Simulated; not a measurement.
```yaml
crystal:
  periodic: [true, true, true]
  atoms:
    - {symbol: C, position_ang: [-1.934306, 1.046873, 0.154368]}
    - {symbol: In, position_ang: [-0.018518, 0.225566, 0.410069]}
    - {symbol: C, position_ang: [1.319010, -1.022282, -0.681204]}
    - {symbol: Cl, position_ang: [0.875587, 0.894006, 2.491493]}
    - {symbol: H, position_ang: [-2.378987, 1.676058, 0.919572]}
    - {symbol: H, position_ang: [-2.552520, 0.884636, -0.723690]}
    - {symbol: H, position_ang: [1.597042, -1.869772, -0.054056]}
    - {symbol: H, position_ang: [0.871526, -1.381717, -1.607000]}
    - {symbol: H, position_ang: [2.221165, -0.453387, -0.909550]}
basis:
  gaussian: {orbitals: def2-TZVP}
magnetization: {spin_polarized: true, initial_magnetization: 1}
hamiltonian: {xc: {name: CAM-B3LYP}}
output: {forces: true}
```

```sh
$ dft run in.yaml --threads 4 --pin off --events-out ev --progress --plain --max-ram 10444MiB
```

Q: How does the program answer? (Best estimate.)

A: Computed: The program refused the input.
```
Error: YAML parse error: error: line 2 column 3: crystal: missing field `lattice` (a structure is typed as `lattice` and `atoms`, a molecule's as `atoms` in Å alone, or read from a run's directory, `checkpoint`)
 --> <input>:2:3
1 | crystal:
2 |   periodic: [true, true, true]
3 |   atoms:
4 |     - {symbol: C, position_ang: [-1.934306, 1.046873, 0.154368]}
```
